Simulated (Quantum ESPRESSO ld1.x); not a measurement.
Input file for ld1.x (Quantum ESPRESSO 7.5):

```
 &input
    zed=92.0,
    iswitch=1,
    rel=1,
    lsd=1,
    dft='PW',
    config='[Rn] 5f4 6d1 7s0.5 7p0.5',
    verbosity='high',
    prefix='ld1',
    max_out_wfc=37,
    file_charge='ld1.rho',
 /
```

Command: `OMP_NUM_THREADS=1 ld1.x < ld1.in > ld1.out`

Output (excerpt):

```
     Program LD1 v.7.5 starts

     --------------------------- All-electron run ----------------------------

     scalar relativistic calculation

     atomic number is 92.00
     dft =PW   lsd =1 sic =0 latt =0  beta=0.20 tr2=1.0E-14
     Exchange-correlation= PW
                           (   1   4   0   0   0   0   0)
     mesh =2141 r(mesh) =  99.30654 a.u. xmin = -8.00 dx = 0.00800
     1 Ry =  13.60569312 eV, c = 137.03599908

     n l     nl                  e(Ry)          e(Ha)          e(eV)
     1 0     1S 1( 1.00)   -8527.369050238   -4263.684525119-116020.7664441
     2 0     2S 1( 1.00)   -1594.241376075    -797.120688037 -21690.7589269
     2 1     2P 1( 3.00)   -1324.034604634    -662.017302317 -18014.4085149
     3 0     3S 1( 1.00)    -402.257575573    -201.128787787  -5472.9931296
     3 1     3P 1( 3.00)    -327.301013306    -163.650506653  -4453.1571459
     4 0     4S 1( 1.00)    -102.213600175     -51.106800087  -1390.6868770
     4 1     4P 1( 3.00)     -77.738227854     -38.869113927  -1057.6824721
     3 2     3D 1( 5.00)    -262.407471172    -131.203735586  -3570.2355260
     5 0     5S 1( 1.00)     -22.537458388     -11.268729194   -306.6377426
     5 1     5P 1( 3.00)     -14.966982417      -7.483491208   -203.6361697
     4 2     4D 1( 5.00)     -53.171965518     -26.585982759   -723.4414456
     6 0     6S 1( 1.00)      -3.392209750      -1.696104875    -46.1533649
     5 2     5D 1( 5.00)      -7.041652541      -3.520826271    -95.8065636
     4 3     4F 1( 7.00)     -27.114033229     -13.557016614   -368.9052154
     6 1     6P 1( 3.00)      -1.617399038      -0.808699519    -22.0058350
     5 3     5F 1( 4.00)      -0.112262694      -0.056131347     -1.5274118
     6 2     6D 1( 1.00)      -0.168261248      -0.084130624     -2.2893109
     7 0     7S 1( 0.50)      -0.332270045      -0.166135023     -4.5207643
     7 1     7P 1( 0.50)      -0.113940854      -0.056970427     -1.5502443
     1 0     1S 2( 1.00)   -8527.368928015   -4263.684464007-116020.7647811
     2 0     2S 2( 1.00)   -1594.239635830    -797.119817915 -21690.7352496
     2 1     2P 2( 3.00)   -1324.033073823    -662.016536912 -18014.3876871
     3 0     3S 2( 1.00)    -402.235859319    -201.117929660  -5472.6976650
     3 1     3P 2( 3.00)    -327.278641135    -163.639320567  -4452.8527570
     4 0     4S 2( 1.00)    -102.196644451     -51.098322226  -1390.4561826
     4 1     4P 2( 3.00)     -77.722565767     -38.861282884  -1057.4693786
     3 2     3D 2( 5.00)    -262.389324092    -131.194662046  -3569.9886223
     5 0     5S 2( 1.00)     -22.459437715     -11.229718858   -305.5762173
     5 1     5P 2( 3.00)     -14.866115940      -7.433057970   -202.2638114
     4 2     4D 2( 5.00)     -53.154882086     -26.577441043   -723.2090137
     6 0     6S 2( 1.00)      -3.242114433      -1.621057216    -44.1112140
     5 2     5D 2( 5.00)      -6.915207167      -3.457603583    -94.0861866
     4 3     4F 2( 7.00)     -27.090234888     -13.545117444   -368.5814225
     6 1     6P 2( 3.00)      -1.483126179      -0.741563090    -20.1789597
     5 3     5F 2( 0.00)       0.001216824       0.000608412      0.0165557
     6 2     6D 2( 0.00)      -0.072875434      -0.036437717     -0.9915208
     7 0     7S 2( 0.00)      -0.243205444      -0.121602722     -3.3089786
     7 1     7P 2( 0.00)      -0.061181530      -0.030590765     -0.8324171

     final scf error:  5.3E-15 reached in  34 iterations

     Etot =  -55930.122424 Ry,  -27965.061212 Ha, -760968.082037 eV
     Total magnetization:    6.00 Bohr mag.

     Ekin =   65847.903765 Ry,   32923.951882 Ha,  895906.371413 eV
     Encl = -141709.674432 Ry,  -70854.837216 Ha,-1928058.342884 eV
     Eh   =   20848.308628 Ry,   10424.154314 Ha,  283655.689326 eV
     Exc  =    -916.660385 Ry,    -458.330192 Ha,  -12471.799893 eV

     normalization and overlap integrals

     s(1S/1S) =  1.000000  <r> =   0.0136  <r2> =    0.0003  r(max) =   0.0081
     s(1S/2S) = -0.054186
     s(1S/3S) = -0.023680
     s(1S/4S) = -0.012033
     s(1S/5S) = -0.006044
     s(1S/6S) = -0.002682
     s(1S/7S) = -0.000848
     s(2S/2S) =  1.000000  <r> =   0.0573  <r2> =    0.0039  r(max) =   0.0481
     s(2S/3S) = -0.015602
     s(2S/4S) = -0.007536
     s(2S/5S) = -0.003740
     s(2S/6S) = -0.001655
     s(2S/7S) = -0.000523
     s(2P/2P) =  1.000000  <r> =   0.0534  <r2> =    0.0035  r(max) =   0.0413
     s(2P/3P) = -0.011749
     s(2P/4P) = -0.005410
     s(2P/5P) = -0.002566
     s(2P/6P) = -0.001001
     s(2P/7P) = -0.000253
     s(3S/3S) =  1.000000  <r> =   0.1479  <r2> =    0.0250  r(max) =   0.1362
     s(3S/4S) = -0.005599
     s(3S/5S) = -0.002669
     s(3S/6S) = -0.001171
     s(3S/7S) = -0.000370
     s(3P/3P) =  1.000000  <r> =   0.1522  <r2> =    0.0269  r(max) =   0.1395
     s(3P/4P) = -0.004593
     s(3P/5P) = -0.002093
     s(3P/6P) = -0.000810
     s(3P/7P) = -0.000204
     s(4S/4S) =  1.000000  <r> =   0.3203  <r2> =    0.1157  r(max) =   0.3055
     s(4S/5S) = -0.001953
     s(4S/6S) = -0.000834
     s(4S/7S) = -0.000262
     s(4P/4P) =  1.000000  <r> =   0.3452  <r2> =    0.1353  r(max) =   0.3257
     s(4P/5P) = -0.001566
     s(4P/6P) = -0.000592
     s(4P/7P) = -0.000149
     s(3D/3D) =  1.000000  <r> =   0.1384  <r2> =    0.0224  r(max) =   0.1142
     s(3D/4D) = -0.003378
     s(3D/5D) = -0.001356
     s(3D/6D) = -0.000299
     s(5S/5S) =  1.000000  <r> =   0.6671  <r2> =    0.4973  r(max) =   0.6327
     s(5S/6S) = -0.000552
     s(5S/7S) = -0.000171
     s(5P/5P) =  1.000000  <r> =   0.7523  <r2> =    0.6353  r(max) =   0.7020
     s(5P/6P) = -0.000383
     s(5P/7P) = -0.000096
     s(4D/4D) =  1.000000  <r> =   0.3582  <r2> =    0.1476  r(max) =   0.3283
     s(4D/5D) = -0.001132
     s(4D/6D) = -0.000245
     s(6S/6S) =  1.000000  <r> =   1.4818  <r2> =    2.4553  r(max) =   1.3528
     s(6S/7S) = -0.000094
     s(5D/5D) =  1.000000  <r> =   0.8866  <r2> =    0.8933  r(max) =   0.7979
     s(5D/6D) = -0.000152
     s(4F/4F) =  1.000000  <r> =   0.3547  <r2> =    0.1474  r(max) =   0.2843
     s(4F/5F) = -0.000501
     s(6P/6P) =  1.000000  <r> =   1.8531  <r2> =    3.8773  r(max) =   1.6261
     s(6P/7P) = -0.000047
     s(5F/5F) =  1.000000  <r> =   1.6573  <r2> =    3.7386  r(max) =   1.0814
     s(6D/6D) =  1.000000  <r> =   3.5580  <r2> =   15.3612  r(max) =   2.5656
     s(7S/7S) =  1.000000  <r> =   4.1521  <r2> =   19.5074  r(max) =   3.5332
     s(7P/7P) =  1.000000  <r> =   6.1574  <r2> =   43.2489  r(max) =   5.1460
     s(1S/1S) =  1.000000  <r> =   0.0136  <r2> =    0.0003  r(max) =   0.0081
     s(1S/2S) = -0.054186
     s(1S/3S) = -0.023681
     s(1S/4S) = -0.012032
     s(1S/5S) = -0.006056
     s(1S/6S) = -0.002672
     s(1S/7S) = -0.000800
     s(2S/2S) =  1.000000  <r> =   0.0573  <r2> =    0.0039  r(max) =   0.0481
     s(2S/3S) = -0.015602
     s(2S/4S) = -0.007536
     s(2S/5S) = -0.003747
     s(2S/6S) = -0.001649
     s(2S/7S) = -0.000494
     s(2P/2P) =  1.000000  <r> =   0.0534  <r2> =    0.0035  r(max) =   0.0413
     s(2P/3P) = -0.011750
     s(2P/4P) = -0.005410
     s(2P/5P) = -0.002573
     s(2P/6P) = -0.000991
     s(2P/7P) = -0.000200
     s(3S/3S) =  1.000000  <r> =   0.1479  <r2> =    0.0250  r(max) =   0.1362
     s(3S/4S) = -0.005599
     s(3S/5S) = -0.002674
     s(3S/6S) = -0.001166
     s(3S/7S) = -0.000349
     s(3P/3P) =  1.000000  <r> =   0.1522  <r2> =    0.0269  r(max) =   0.1395
     s(3P/4P) = -0.004593
     s(3P/5P) = -0.002098
     s(3P/6P) = -0.000802
     s(3P/7P) = -0.000162
     s(4S/4S) =  1.000000  <r> =   0.3203  <r2> =    0.1157  r(max) =   0.3055
     s(4S/5S) = -0.001956
     s(4S/6S) = -0.000831
     s(4S/7S) = -0.000248
     s(4P/4P) =  1.000000  <r> =   0.3452  <r2> =    0.1353  r(max) =   0.3257
     s(4P/5P) = -0.001570
     s(4P/6P) = -0.000586
     s(4P/7P) = -0.000118
     s(3D/3D) =  1.000000  <r> =   0.1384  <r2> =    0.0224  r(max) =   0.1142
     s(3D/4D) = -0.003378
     s(3D/5D) = -0.001361
     s(3D/6D) = -0.000269
     s(5S/5S) =  1.000000  <r> =   0.6662  <r2> =    0.4960  r(max) =   0.6327
     s(5S/6S) = -0.000551
     s(5S/7S) = -0.000162
     s(5P/5P) =  1.000000  <r> =   0.7509  <r2> =    0.6330  r(max) =   0.7020
     s(5P/6P) = -0.000381
     s(5P/7P) = -0.000076
     s(4D/4D) =  1.000000  <r> =   0.3582  <r2> =    0.1476  r(max) =   0.3283
     s(4D/5D) = -0.001137
     s(4D/6D) = -0.000221
     s(6S/6S) =  1.000000  <r> =   1.4855  <r2> =    2.4683  r(max) =   1.3528
     s(6S/7S) = -0.000089
     s(5D/5D) =  1.000000  <r> =   0.8844  <r2> =    0.8891  r(max) =   0.7979
     s(5D/6D) = -0.000138
     s(4F/4F) =  1.000000  <r> =   0.3546  <r2> =    0.1473  r(max) =   0.2843
     s(6P/6P) =  1.000000  <r> =   1.8634  <r2> =    3.9225  r(max) =   1.6261
     s(6P/7P) = -0.000037
     s(5F/5F) =  0.000000  <r> =   0.0000  <r2> =    0.0000  r(max) =  99.3065
     s(6D/6D) =  1.000000  <r> =   4.0848  <r2> =   21.3559  r(max) =   2.6280
     s(7S/7S) =  1.000000  <r> =   4.3805  <r2> =   21.9548  r(max) =   3.6190
     s(7P/7P) =  1.000000  <r> =   7.2735  <r2> =   61.4469  r(max) =   5.8487

     ------------------------ End of All-electron run ------------------------
```

Run on one thread of a shared host, so times are rough (Intel(R) Xeon(R) Processor @ 2.60GHz): 1.3 s of CPU time, 1.3 s wall, 34 iterations on 2141 mesh points.
